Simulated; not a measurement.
Consider the ligand exchange at the Si–C bond: `CO[SiH](Cl)C#N` + `O[SiH3]` → `CO[SiH](Cl)O[SiH3]` + `C#N`.

Isolated molecules relaxed with PBE0-D4/def2-TZVP; ΔE leaves out vibrations. CCSD(T)/CBS is the MP2 limit (def2-TZVPP, def2-QZVPP) plus CCSD(T) − MP2 in def2-TZVPP, frozen cores. This one scheme is used for every species. Each species was taken in one conformer, which may not be the lowest.

```json
{"species": "`CO[SiH](Cl)C#N`", "MP2/CBS(def2) energy (Eh)": "-957.24014"}
{"species": "`O[SiH3]`", "MP2/CBS(def2) energy (Eh)": "-366.65375"}
{"species": "`CO[SiH](Cl)O[SiH3]`", "MP2/CBS(def2) energy (Eh)": "-1230.63070"}
{"species": "`C#N`", "MP2/CBS(def2) energy (Eh)": "-93.29871"}
```

Work out ΔE.

ΔE = (-1230.63070) + (-93.29871) − (-957.24014) − (-366.65375) = -0.03552 Eh = -93.3 kJ/mol. CCSD(T)/CBS gives -95.2 kJ/mol.

Largest T1 diagnostic among the species: 0.014.

From PBE to PBE0 (25 % exact exchange), in def2-TZVPP and without D4, ΔE moves by −6.8 kJ/mol. The D4 term adds −5.5 kJ/mol with B3LYP and −3.2 kJ/mol with PBE0; it sums over pairs of atoms, weighted by their polarisabilities, and B3LYP, whose exchange is more repulsive, gets the larger term. In def2-TZVPP, CCSD(T) changes the Hartree–Fock value by +12.2 kJ/mol (the triples alone add +2.7 kJ/mol) and MP2 changes it by +14.2 kJ/mol.

B3LYP here is the variant with VWN-RPA as its local correlation; programs differ in this.

Wall-clock times of runs on species here (3 to 13 atoms): PBE0-D4/def2-TZVPP single point (4 runs), 0.3 to 11 s each on 2 to 4 threads, plus one NVIDIA H100 GPU for one of the runs; PBE0-D4/def2-TZVP relaxation (4 runs), 1.3 to 66 s each on 2 to 4 threads, plus one NVIDIA H100 GPU for one of the runs. They ran on AMD EPYC 7R13 or Arm Neoverse V1 (where recorded). Some hosts and some GPUs were shared with other jobs. The program was a development build.
